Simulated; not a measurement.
Total energies of `O=Cc1ccc(C(=O)c2ccccc2)cc1` from the program at PBE0-D4/def2-TZVP, gas phase (1 Eh = 27.2114 eV = 2625.5 kJ/mol). The reference geometry is relaxed at r2SCAN-D4/def2-SVP.

```tsv
atom	x (Å)	y (Å)	z (Å)
O1	-5.0491	0.7863	1.9049
C2	-4.7519	0.1096	0.9460
C3	-3.3602	-0.1950	0.5361
C4	-2.2833	0.3168	1.2786
C5	-0.9764	0.0412	0.8876
C6	-0.7293	-0.7629	-0.2430
C7	0.6546	-1.1679	-0.6652
O8	0.8271	-2.2531	-1.1987
C9	1.8073	-0.2456	-0.4271
C10	1.6698	1.1534	-0.3813
C11	2.7967	1.9653	-0.2327
C12	4.0648	1.3883	-0.1149
C13	4.2101	-0.0038	-0.1680
C14	3.0904	-0.8149	-0.3377
C15	-1.8105	-1.2993	-0.9638
C16	-3.1169	-1.0042	-0.5858
H17	-5.5394	-0.3454	0.2853
H18	-2.5035	0.9262	2.1598
H19	-0.1376	0.4256	1.4741
H20	0.6826	1.6101	-0.4930
H21	2.6846	3.0531	-0.2128
H22	4.9452	2.0254	0.0110
H23	5.2037	-0.4536	-0.0830
H24	3.1795	-1.9025	-0.4056
H25	-1.5945	-1.9480	-1.8167
H26	-3.9636	-1.4051	-1.1539
```

| state | geometry | energy (Eh) |
| --- | --- | --- |
| charge 0 singlet | reference | -689.42922 |
| charge 1 doublet | reference | -689.09993 |
| charge 1 doublet | relaxed at r2SCAN-D4/def2-SVP | -689.10406 |
| free O atom (triplet) | – | -75.01860 |
| free C atom (triplet) | – | -37.80537 |
| free H atom (doublet) | – | -0.50104 |

**Question.** Work out the vertical ionisation energy to the doublet.

**Answer.** E(charge 1 doublet) − E(charge 0 singlet) = -689.09993 − (-689.42922) = 0.32929 Eh = 8.96 eV. For comparison, −ε of the highest occupied level is 7.52 eV at this level, 1.44 eV less.

**Question.** How much does the charge 1 doublet relax, and what is the adiabatic ionisation energy?

**Answer.** Relaxation: -689.09993 − (-689.10406) = 0.00413 Eh = 0.11 eV. Adiabatic ionisation energy: 0.32516 Eh = 8.85 eV, without zero-point energy. 

**Question.** What is the binding energy per atom against free atoms?

**Answer.** Atoms: 2 × (-75.01860) + 14 × (-37.80537) + 10 × (-0.50104) = -684.32278 Eh. Binding: -684.32278 − (-689.42922) = 5.10644 Eh = 138.95 eV, or 5.34 eV for each of 26 atoms (no zero-point energy, no counterpoise term).

Cost: 3 timed runs behind this (PBE0-D4/def2-TZVP single point; inputs of 26 atoms) needed 61 s to 4.8 min of wall time each, on 4 threads of Arm Neoverse V1. Launch command: `dft run in.yaml --threads 4 --pin off --events-out ev --progress --plain --max-ram 9574MiB`. The hosts were shared with other jobs. The program was a development build.
